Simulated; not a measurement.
Fr24+, configuration [Kr] 4d10 4f14 5s2 5p1.

All-electron calculation, non-relativistic Kohn-Sham, LB94 model potential, spin-polarised, spherical densities, point nucleus; open shells are filled with parallel spins first (spin-orbit coupling, left out, can overturn this in heavy ions); relativity is left out, which matters for an element this heavy. Program: a radial shooting solver on a logarithmic mesh with Libxc functionals.

Energy parts (Ry):
part                    energy
kinetic             44560.6408
electron-nucleus  -102955.7139
Hartree             14644.2012
(The LB94 potential has no energy functional, so no total or exchange-correlation energy is given.)

Orbitals (lengths in bohr, moments of r in powers of bohr; r(90%) holds 90 % of the orbital's charge):
orbital  occ.  eigenvalue (Ry)       <r^4>  r(90%)      <r>
1s up       1        -6632.685   4.093e-07  0.0309  0.01738
1s down     1        -6632.684   4.092e-07  0.0309  0.01738
2s up       1        -1173.179  0.00006454   0.111  0.07284
2s down     1        -1173.169  0.00006454   0.111  0.07284
2p up       3        -1134.848  0.00004009  0.0990  0.06144
2p down     3        -1134.830  0.00004009  0.0990  0.06144
3s up       1        -321.6892    0.002104   0.265   0.1820
3s down     1        -321.6771    0.002104   0.265   0.1820
3p up       3        -303.0297    0.001835   0.257   0.1728
3p down     3        -303.0159    0.001835   0.257   0.1728
3d up       5        -268.1138    0.001185   0.231   0.1500
3d down     5        -268.1027    0.001185   0.231   0.1500
4s up       1        -109.1244     0.04188   0.557   0.3915
4s down     1        -109.1204     0.04196   0.557   0.3917
4p up       3        -100.6640     0.04336   0.563   0.3916
4p down     3        -100.6616     0.04345   0.563   0.3918
4d up       5        -84.94675     0.04573   0.573   0.3890
4d down     5        -84.94836     0.04583   0.574   0.3892
4f up       7        -63.36353     0.04760   0.582   0.3773
4f down     7        -63.36679     0.04772   0.583   0.3775
5s up       1        -51.86554      0.5367    1.05   0.7532
5s down     1        -51.87380      0.5326    1.05   0.7516
5p up       1        -48.34571      0.6023    1.08   0.7726
5p down     0        -48.34475      0.5973    1.08   0.7708

The highest occupied level is 5p up at -657.78 eV. The density falls to 0.001 e/bohr^3 at r = 1.60 bohr. Spin moment in Bohr magnetons: 1. Summed over all electrons, <r^2> = 7.953 bohr^2, which gives a Langevin (diamagnetic) susceptibility term of -6.3 x 10^-6 cm^3/mol. The electron density at the nucleus is 4.747e+05 e/bohr^3. The spin density at the nucleus is -1.450 e/bohr^3 (1s -0.583, 2s 0.578, 3s 0.410, 4s 1.419, 5s -3.274). For comparison, the ionisation energy in NIST's Atomic Spectra Database is 720 eV (theoretical). In exact Kohn-Sham theory the highest level is minus the ionisation energy, but local and semilocal functionals leave it too shallow, through self-interaction and a potential that decays too fast; potentials with the right tail come closer.

The run behind this needed 0.33 s of wall time on one thread (processor not recorded).
